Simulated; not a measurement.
All-electron atom: Rg0.5+ in [Rn] 5f14 7s(up 0.5, down 0.5) 6d(up 4.75, down 4.75) (fractional occupations, a model configuration). All-electron calculation, scalar-relativistic Kohn-Sham, SCAN, spin-polarised, spherical densities, finite nucleus; meta-GGA in the generalised Kohn-Sham scheme; Fermi nuclear charge, rms radius 6.05 fm (estimated from 0.836 A^(1/3) + 0.57 fm). Program: a radial shooting solver on a logarithmic mesh with Libxc functionals.

Unscreened Slater integrals over Kohn-Sham orbitals (cm^-1). They are taken over the spin-up orbitals.

F0(6d,6d): 110160
F2(6d,6d): 57679
F4(6d,6d): 38265
F0(6d,7s): 90147
G2(6d,7s): 32335
F0(6d,6p): 128820
F2(6d,6p): 61765
G1(6d,6p): 68407
G3(6d,6p): 42963
F0(7s,7s): 80192
F0(7s,6p): 97851
G1(7s,6p): 10766
F0(6p,6p): 164360
F2(6p,6p): 90307

Derived for the open shells (J is the average intra-shell exchange parameter used in DFT+U). 6d: Racah B = F2/49 - 5 F4/441 = 743.3 cm^-1, C = 35 F4/441 = 3037 cm^-1, C/B = 4.09, F4/F2 = 0.663, J = (F2 + F4)/14 = 6853 cm^-1.

Run time: the calculation behind this took 0.44 s of wall time on one thread (processor not recorded).
